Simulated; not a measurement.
Reaction (formal exchange of groups at a B–C bond): `B[CH](C)[GeH3]` + `CCC#CF` → `BCC#CF` + `C[CH](C)[GeH3]`

Program: an electronic-structure code. Geometries: PBE0-D4/def2-TZVP. ΔE: electronic, gas phase. CCSD(T)/CBS adds triple-zeta CCSD(T) − MP2 to the extrapolated MP2 energy (def2 sets, frozen cores). DFT in def2-TZVPP. B3LYP here is the variant with VWN-RPA as its local correlation; programs differ in this. For Ge outer-core shells are correlated without core-valence functions, which leaves a few kJ/mol of doubt a bond. Scalar relativity is left out up to krypton.

`B[CH](C)[GeH3]`:

Z-matrix (Å, degrees):
```
Ge
C 1 2.027
B 1 2.556 2 36.5
H 1 1.541 2 112.8 3 -22.7
H 1 1.536 2 105.9 3 -141.1
H 1 1.534 2 109.7 3 98.8
C 2 1.520 1 110.9 3 123.9
H 2 1.093 1 101.1 3 -116.1
H 3 1.200 1 99.9 2 120.9
H 3 1.200 1 112.2 2 -112.0
H 7 1.093 2 113.0 1 57.3
H 7 1.093 2 111.2 1 -64.1
H 7 1.094 2 110.1 1 177.4
```

`CCC#CF`:

```xyz
10

C     1.340    0.006   -0.014
C    -0.006   -0.541   -0.479
C    -1.139    0.138    0.138
C    -2.049    0.711    0.658
F    -3.028    1.318    1.210
H     1.432    1.066   -0.255
H     1.451   -0.105    1.066
H     2.157   -0.531   -0.500
H    -0.089   -0.450   -1.567
H    -0.070   -1.611   -0.257
```

`BCC#CF`:

Cartesian coordinates in Å:
```
B -0.002 1.424 0.573
C -0.159 -0.127 0.638
C 0.053 -0.889 -0.580
C 0.231 -1.495 -1.594
F 0.420 -2.147 -2.675
H -0.180 2.045 1.582
H 0.283 1.998 -0.434
H -1.158 -0.329 1.053
H 0.512 -0.480 1.437
```

`C[CH](C)[GeH3]`:

```xyz
14

C    -0.479    0.715    1.267
C    -0.372   -0.273    0.114
C     0.723   -1.303    0.355
Ge   -0.082    0.670   -1.590
H    -1.287    1.436    1.119
H    -0.669    0.193    2.211
H     0.450    1.280    1.392
H    -1.330   -0.794    0.004
H     1.704   -0.826    0.439
H     0.780   -2.040   -0.450
H     0.546   -1.847    1.290
H    -0.012   -0.329   -2.761
H     1.249    1.447   -1.528
H    -1.221    1.672   -1.860
```

```json
{"level": "B3LYP", "ΔE (kJ/mol)": "21.2"}
{"level": "HF/CBS(def2)", "ΔE (kJ/mol)": "9.9"}
```

(1) What does CCSD(T)/CBS give? (Best estimate.)

Largest T1 diagnostic among the species: 0.012.

Results:

(1) The calculation gave: +22.2 kJ/mol. The listed levels differ from it by -1.0, -12.3 kJ/mol.

In def2-TZVPP, CCSD(T) changes the Hartree–Fock value by +13.4 kJ/mol (the triples alone add +2.7 kJ/mol) and MP2 changes it by +14.6 kJ/mol.

CCSD(T)/CBS has its own doubt, a few kJ/mol and more with outer-core shells, so smaller differences from it don't rank the levels.

Wall times of runs on species here (9 to 14 atoms): PBE0-D4/def2-TZVPP single point (4 runs), 2.8 to 10 s each on 2 to 4 threads; PBE0-D4/def2-TZVP relaxation (4 runs), 30 to 56 s each on 2 to 4 threads; CCSD(T)/def2-TZVPP single point (4 runs), 7 s to 4.3 min each on 2 to 4 threads, plus one NVIDIA H100 GPU for one of the runs; PBE0-D4/def2-TZVP vibrational analysis (3 runs), 1.9 to 12 min each on 2 threads. They ran on Arm Neoverse V1 or Arm Neoverse V2 (where recorded). Some hosts and some GPUs were shared, so the times are rough. The program was a development build.
